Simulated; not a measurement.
Consider the redistribution: `CN[SiH](O)Br` + `N[SiH]([SiH3])O[SiH3]` → `O[SiH](Br)O[SiH3]` + `CN[SiH](N)[SiH3]`.

Program: an electronic-structure code. Geometries: PBE0-D4/def2-TZVP. ΔE: electronic, gas phase. CBS: MP2 limit from def2 TZ/QZ plus the TZ coupled-cluster correction, frozen cores. Functionals use def2-TZVPP. For Br outer-core shells are correlated without core-valence functions, which leaves a few kJ/mol of doubt a bond. Scalar relativity is left out up to krypton. Each species was taken in one conformer, which may not be the lowest.

| level | ΔE (kJ/mol) |
| --- | --- |
| PBE-D4 | 1.5 |
| SCS-MP2/def2-TZVPP | 1.9 |

Problem. What does CCSD(T)/CBS give? (Best estimate.)

Solution. Computed: +1.3 kJ/mol. The listed levels differ from it by 0.2, 0.6 kJ/mol.

Largest T1 diagnostic among the species: 0.012.

CCSD(T)/CBS has its own doubt, a few kJ/mol and more with outer-core shells, so smaller differences from it don't rank the levels.

Wall-clock time of a run on species here: PBE0-D4/def2-TZVP vibrational analysis, 3 min. It ran on 4 threads of AMD EPYC 7B13. Shared host; development build.
